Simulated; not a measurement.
Species: Ra. Configuration: [Rn] 7s2 (the NIST ground configuration). Method: scalar-relativistic Kohn-Sham, PBE, spin-polarised, spherical densities, finite nucleus; Fermi nuclear charge, rms radius 5.7211 fm; hard spherical wall at 7 bohr; computed with a radial shooting solver on a logarithmic mesh with Libxc functionals.

Unscreened Slater integrals over Kohn-Sham orbitals (hartree). They are taken over the spin-up orbitals. Empty in this configuration: 6d.

\begin{tabular}{lr}
integral & value \\ \hline
F0(7s,7s) & 0.22897 \\
F0(7s,6p) & 0.27024 \\
G1(7s,6p) & 0.032523 \\
F0(7s,6s) & 0.27810 \\
G0(7s,6s) & 0.013015 \\
F0(7s,5d) & 0.29024 \\
G2(7s,5d) & 0.011555 \\
F0(7s,6d) & 0.24213 \\
G2(7s,6d) & 0.10914 \\
F0(6p,6p) & 0.42716 \\
F2(6p,6p) & 0.23199 \\
F0(6p,6s) & 0.47043 \\
G1(6p,6s) & 0.29112 \\
F0(6p,5d) & 0.52521 \\
F2(6p,5d) & 0.17019 \\
G1(6p,5d) & 0.053872 \\
G3(6p,5d) & 0.049751 \\
F0(6p,6d) & 0.31055 \\
F2(6p,6d) & 0.13676 \\
G1(6p,6d) & 0.13838 \\
G3(6p,6d) & 0.085954 \\
F0(6s,6s) & 0.53617 \\
F0(6s,5d) & 0.63300 \\
G2(6s,5d) & 0.11514 \\
F0(6s,6d) & 0.32227 \\
G2(6s,6d) & 0.059324 \\
F0(5d,5d) & 0.90354 \\
F2(5d,5d) & 0.47861 \\
F4(5d,5d) & 0.32437 \\
F0(5d,6d) & 0.33610 \\
F2(5d,6d) & 0.060374 \\
F4(5d,6d) & 0.023445 \\
G0(5d,6d) & 0.010154 \\
G2(5d,6d) & 0.013027 \\
G4(5d,6d) & 0.010974 \\
F0(6d,6d) & 0.26361 \\
F2(6d,6d) & 0.14315 \\
F4(6d,6d) & 0.095604 \\
\end{tabular}

Time and hardware: the run behind this took 0.17 s of wall time on one thread (processor not recorded).
